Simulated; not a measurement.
All-electron atom: Fr10+ in [Xe] 4f14 5d9.

Calculated with a radial shooting solver on a logarithmic mesh with Libxc functionals: scalar-relativistic Kohn-Sham, r2SCAN, spin-polarised, spherical densities, finite nucleus; open shells are filled with parallel spins first (spin-orbit coupling, left out, can overturn this in heavy ions); meta-GGA in the generalised Kohn-Sham scheme; Fermi nuclear charge, rms radius 5.6951 fm.

Energy parts (eV):
part                       energy
total                  -659205.60
kinetic                 758416.47
electron-nucleus      -1644233.17
Hartree                 238137.08
exchange-correlation    -11525.99

Orbitals (lengths in bohr, moments of r in powers of bohr):
| orbital | occ. | eigenvalue (eV) | <1/r> | <r> |
|---|---|---|---|---|
| 1s down | 1 | -101574.8 | 111.3 | 0.01480 |
| 1s up | 1 | -101574.8 | 111.3 | 0.01480 |
| 2s up | 1 | -18734.89 | 26.23 | 0.06221 |
| 2s down | 1 | -18734.63 | 26.23 | 0.06221 |
| 2p up | 3 | -15862.44 | 22.51 | 0.05719 |
| 2p down | 3 | -15862.23 | 22.51 | 0.05719 |
| 3s up | 1 | -4743.333 | 9.714 | 0.1603 |
| 3s down | 1 | -4743.284 | 9.714 | 0.1603 |
| 3p up | 3 | -3930.547 | 8.649 | 0.1634 |
| 3p down | 3 | -3930.479 | 8.649 | 0.1634 |
| 3d up | 5 | -3161.367 | 8.064 | 0.1484 |
| 3d down | 5 | -3161.202 | 8.063 | 0.1484 |
| 4s up | 1 | -1263.991 | 4.208 | 0.3499 |
| 4s down | 1 | -1263.801 | 4.208 | 0.3500 |
| 4p up | 3 | -996.7452 | 3.753 | 0.3744 |
| 4p down | 3 | -996.5938 | 3.753 | 0.3745 |
| 4d up | 5 | -705.3599 | 3.385 | 0.3907 |
| 4d down | 5 | -705.1714 | 3.385 | 0.3907 |
| 4f up | 7 | -389.6534 | 3.023 | 0.3961 |
| 4f down | 7 | -389.4185 | 3.024 | 0.3960 |
| 5s up | 1 | -365.5172 | 1.845 | 0.7468 |
| 5s down | 1 | -364.4392 | 1.848 | 0.7461 |
| 5p up | 3 | -285.5778 | 1.609 | 0.8352 |
| 5p down | 3 | -284.3150 | 1.611 | 0.8347 |
| 5d up | 5 | -194.5659 | 1.339 | 0.9779 |
| 5d down | 4 | -193.2397 | 1.339 | 0.9784 |

The highest occupied level is 5d down at -193.24 eV. Spin moment in Bohr magnetons: 1. For comparison, the ionisation energy in NIST's Atomic Spectra Database is 200 eV (theoretical). In exact Kohn-Sham theory the highest level is minus the ionisation energy, but local and semilocal functionals leave it too shallow, through self-interaction and a potential that decays too fast; potentials with the right tail come closer. Summed over all electrons, <r^2> = 21.76 bohr^2, which gives a Langevin (diamagnetic) susceptibility term of -17.2 x 10^-6 cm^3/mol.

Time and hardware: the calculation behind this took 0.2 s of wall time on one thread (processor not recorded).
